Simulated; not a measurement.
Results of a calculation; reference values are marked as such.
Pa2+, 89 electrons, occupied as [Rn] 5f2 6d1. Level of theory: scalar-relativistic Kohn-Sham, r2SCAN, spin-unpolarised, spherical densities, finite nucleus; meta-GGA in the generalised Kohn-Sham scheme; Fermi nuclear charge, rms radius 5.6995 fm (a radial shooting solver on a logarithmic mesh with Libxc functionals).

X-ray form factor f0, the Fourier transform of the density (f0(0) = 89):

| sin(theta)/lambda (1/angstrom) | f0 (electrons) |
|---|---|
| 0.05 | 87.881 |
| 0.1 | 84.870 |
| 0.15 | 80.739 |
| 0.2 | 76.228 |
| 0.25 | 71.819 |
| 0.3 | 67.742 |
| 0.4 | 60.712 |
| 0.5 | 54.830 |
| 0.6 | 49.709 |
| 0.8 | 41.272 |
| 1 | 34.870 |
| 1.25 | 28.714 |
| 1.5 | 23.831 |
| 2 | 17.312 |

Cost: the calculation behind this took 0.16 s (wall time) on one thread (processor not recorded).
